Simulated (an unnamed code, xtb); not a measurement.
One start relaxed at several levels (xtb for GFN2-xTB, else the unnamed code in def2-TZVP; the unnamed code runs unrestricted): GeH5Si (intended: SMILES [SiH2][GeH3]), all coordinates scaled by 1.25.

```xyz
7

Si     0.2129     1.5306    -0.9148
Ge    -0.0136    -0.7701     0.8311
H     -1.3720     2.0470    -1.6688
H      1.4259     1.3315    -2.2691
H      0.9501    -0.5971     2.4371
H     -1.7651    -1.1093     1.4160
H      0.5616    -2.4325     0.1684
```
Charge 0, spin multiplicity 2.

Saddle points are followed down their imaginary modes. Bonds are judged by distance (1.2 times the sum of covalent radii, 1.32 for bridging hydrogen, 1.5 where pieces are held stiffly; atoms across a flat four-ring of two O, N, S or halogen bridges, and doubly bridged s-block atoms, are not joined).

The multiplicity alone is fixed; the levels may sit in different spatial states.

```json
[
 {"level": "GFN2-xTB", "first stationary point": "probably a shallow saddle point (45i cm⁻¹; another run reaches a lower structure with the same bonds)", "lowering from it (kcal/mol)": "0.1", "final structure": "same bonds", "point group": "C1", "Ge–Si bonds (Å)": "2.318", "Ge–H bonds (Å)": "1.501 to 1.506", "Si–H bonds (Å)": "1.465", "lowest mode (cm⁻¹)": "39", "rough cost (core-s, shared machine)": "-"},
 {"level": "PBE", "first stationary point": "minimum", "lowering from it (kcal/mol)": "0.0", "final structure": "same bonds", "point group": "Cs", "Ge–Si bonds (Å)": "2.382", "Ge–H bonds (Å)": "1.547 to 1.552", "Si–H bonds (Å)": "1.499", "lowest mode (cm⁻¹)": "110", "rough cost (core-s, shared machine)": "100"},
 {"level": "r2SCAN0", "first stationary point": "minimum", "lowering from it (kcal/mol)": "0.0", "final structure": "same bonds", "point group": "Cs", "Ge–Si bonds (Å)": "(withheld)", "Ge–H bonds (Å)": "(withheld)", "Si–H bonds (Å)": "(withheld)", "lowest mode (cm⁻¹)": "(withheld)", "rough cost (core-s, shared machine)": "400"}
]
```

**Question.** Estimate the withheld r2SCAN0 entries.

**Answer.** 
- r2SCAN0, Ge–Si bonds (Å): 2.361
- r2SCAN0, Ge–H bonds (Å): 1.529 to 1.533
- r2SCAN0, Si–H bonds (Å): 1.482
- r2SCAN0, lowest mode (cm⁻¹): 120

GFN2-xTB: Another start of this set ends 10.2 kcal/mol lower at this level ([SiH3][GeH2]; C1).
GFN2-xTB: This xTB method has no spin polarisation; the multiplicity only sets the occupations.
PBE: Another start of this set ends 5.67 kcal/mol lower at this level ([SiH3][GeH2]; Cs).
PBE: At the end point <S²> = 0.75.
r2SCAN0: Another start of this set ends 6.01 kcal/mol lower at this level ([SiH3][GeH2]; Cs).
r2SCAN0: At the end point <S²> = 0.76.
